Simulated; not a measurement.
Reactions of C2H5FGeSi, SMILES `F[SiH2]C#[C][GeH3]`.

Program: an electronic-structure code. Geometries: PBE0-D4/def2-TZVP. ΔE: electronic, gas phase. CBS: MP2 limit from def2 TZ/QZ plus the TZ coupled-cluster correction, frozen cores. This one scheme is used for every species. Functionals use def2-TZVPP. B3LYP here is the variant with VWN-RPA as its local correlation; programs differ in this. For Ge, Se outer-core shells are correlated without core-valence functions, which leaves a few kJ/mol of doubt a bond. Scalar relativity is left out up to krypton. Each species was taken in one conformer, which may not be the lowest.

```json
{"reaction": "`F[SiH2]C#[C][GeH3]` + `C[Se][SiH2]Cl` → `C[Se][GeH3]` + `F[SiH2]C#C[SiH2]Cl`", "B3LYP-D4 (kcal/mol)": "-2.5", "ωB97X-V (kcal/mol)": "-1.5", "PBE-D4 (kcal/mol)": "-1.5", "ωB97M-V (kcal/mol)": "-1.6"}
{"reaction": "`F[SiH2]C#[C][GeH3]` + `N[SiH](O)Cl` → `O[SiH2]C#[C][GeH3]` + `N[SiH](F)Cl`", "B3LYP-D4 (kcal/mol)": "0.3", "ωB97X-V (kcal/mol)": "0.2", "PBE-D4 (kcal/mol)": "0.2", "ωB97M-V (kcal/mol)": "0.2"}
{"reaction": "`F[SiH2]C#[C][GeH3]` + `CO[SiH2]S` → `CO[SiH2]S[SiH2]F` + `C#[C][GeH3]`", "B3LYP-D4 (kcal/mol)": "-7.6", "ωB97X-V (kcal/mol)": "-8.0", "PBE-D4 (kcal/mol)": "-8.1", "ωB97M-V (kcal/mol)": "-8.2"}
{"reaction": "`F[SiH2]C#[C][GeH3]` + `O[SiH](F)F` → `F[SiH2]O[SiH](F)F` + `C#[C][GeH3]`", "B3LYP-D4 (kcal/mol)": "-20.6", "ωB97X-V (kcal/mol)": "-20.5", "PBE-D4 (kcal/mol)": "-16.9", "ωB97M-V (kcal/mol)": "-20.5"}
{"reaction": "`F[SiH2]C#[C][GeH3]` + `[OH][GeH2][F]` → `[F][GeH2][O][GeH3]` + `C#C[SiH2]F`", "B3LYP-D4 (kcal/mol)": "-4.0", "ωB97X-V (kcal/mol)": "-4.1", "PBE-D4 (kcal/mol)": "-1.7", "ωB97M-V (kcal/mol)": "-3.7"}
```

Task: Give the CCSD(T)/CBS values in the same order. (An estimate is asked.)

Result: the program gave: -1.1, 0.4, -7.6, -20.6, -3.4 kcal/mol.

Largest T1 diagnostic: 0.012, for `C#C[SiH2]F`.

Wall-clock times of runs on species here (6 to 13 atoms): PBE-D4/def2-TZVPP single point (15 runs), 1.2 to 5.5 s each on 2 to 4 threads, plus one NVIDIA H100 GPU for one of the runs; PBE0-D4/def2-TZVP vibrational analysis (13 runs), 42 s to 9 min each on 2 to 4 threads, plus one NVIDIA H100 GPU for one of the runs. They ran on various AMD EPYC, Arm Neoverse and Intel Xeon processors (where recorded). Some hosts and some GPUs were shared with other jobs. The program was a development build.
